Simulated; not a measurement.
Results of a calculation; reference values are marked as such.
Task: The einsteinium ion Es9+ is in [Hg] 5f(5/2: 6, 7/2: 0) 6p(1/2: 2, 3/2: 2). Code: a radial shooting solver on a logarithmic mesh with Libxc functionals. Model: Dirac Kohn-Sham, relativistic LDA (MacDonald-Vosko exchange, VWN5 correlation), spin-unpolarised, spherical densities, finite nucleus; Fermi nuclear charge, rms radius of each element as measured or else 0.836 A^(1/3) + 0.57 fm. Sub-shells are occupied by j as written (lower j first in brackets). One electron is removed from 5f5/2, 6s1/2, 6p1/2, 6p3/2 in turn, with full relaxation. Which removal costs least, and what does each cost?

Result: 6p3/2 147.94 eV; 5f5/2 152.49 eV; 6p1/2 169.36 eV; 6s1/2 195.73 eV. The 6p3/2 electron leaves first.

Time and hardware: 5 timed runs behind this took 0.25 to 0.26 s of wall time each (median 0.25 s), on one thread (processor not recorded).
